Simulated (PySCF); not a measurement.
# A survey of ²⁹Si NMR shifts

Computational details: structure optimised with GFN2-xTB, NMR shieldings at PBE0/pcSseg-1/GIAO, in PySCF 2.14 (in vacuum, fast rotation and ring inversion assumed for equivalent nuclei, non-relativistic Hamiltonian, one computed conformer).

Shieldings were converted by a linear fit to measured shifts: ²⁹Si (scatter 8.9 ppm rms, 25.8 ppm with the 6 outliers that the fit left out vs TMS, solution or neat liquid). A few per cent of atoms miss by over 2 rms, more outside the fitted compound classes.

(1) Give the ²⁹Si shifts of `CC1(N[Si](C)(N)N)CC1`, `O[Si]1(CCl)[SiH2][SiH2][SiH2][SiH2]1`, `CN1CC[Si@@]1(N)CCN`.

(2) Match the shifts -1.4, -30.8, -44.7, -56.9, -70.3, -84.3 ppm to `C=C(C)O[SiH3]`, `C=CC[SiH2]O`, `CS[Si@H](F)C(F)F`, `CCC(=O)[SiH3]`, `CSC[Si](F)(F)F`, `[SiH3]C[C@H]1CO1`.

Answers

(1) 
```tsv
compound	environment	δ (ppm)
CC1(N[Si](C)(N)N)CC1	silicon bonded to C, 3 N	-27.1
[OH:1][Si:2]1([CH2:3][Cl:4])[SiH2:5][SiH2:6][SiH2:7][SiH2:8]1	Si2: silicon bonded to C, O, 2 Si, in a 5-membered ring	15.8
[OH:1][Si:2]1([CH2:3][Cl:4])[SiH2:5][SiH2:6][SiH2:7][SiH2:8]1	Si6/7: silicon bonded to 2 Si, 2 H, in a 5-membered ring (×2)	-109.1
[OH:1][Si:2]1([CH2:3][Cl:4])[SiH2:5][SiH2:6][SiH2:7][SiH2:8]1	Si5/8: silicon bonded to 2 Si, 2 H, in a 5-membered ring (×2)	-111.7
CN1CC[Si@@]1(N)CCN	silicon bonded to 2 C, 2 N, in a 4-membered ring	-12.0
```

(2) -1.4: CS[Si@H](F)C(F)F (silicon bonded to C, F, S, H); -30.8: C=CC[SiH2]O (silicon bonded to C, O, 2 H); -44.7: C=C(C)O[SiH3] (silicon bonded to O, 3 H); -56.9: CSC[Si](F)(F)F (silicon bonded to C, 3 F); -70.3: [SiH3]C[C@H]1CO1 (silicon bonded to C, 3 H); -84.3: CCC(=O)[SiH3] (silicon bonded to C, 3 H).

Cost: 9 timed runs behind this (PBE0/pcSseg-1 NMR shielding; inputs of 12 to 24 atoms) needed 14 to 98 s of wall time each (median 55 s), on one thread of various Arm Neoverse and Intel Xeon processors. The hosts were shared with other jobs, which can slow a run.
